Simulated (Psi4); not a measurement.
A dimer, F2 ··· F2 (SMILES FF and FF); the first 2 atoms form monomer A.

```
4

F      0.6982     0.0000     0.0000
F     -0.6982     0.0000     0.0000
F      0.0306     4.1359    -1.3805
F      0.0043     2.8134    -0.9329
```

Task: What interaction energy does Psi4 1.11 with SAPT0/jun-cc-pVDZ, frozen core give, and which attractive term is the largest?

Result: Total 0.06 kJ/mol: electrostatics -0.21, exchange 1.22, induction -0.07, dispersion -0.88. The most attractive term is dispersion.
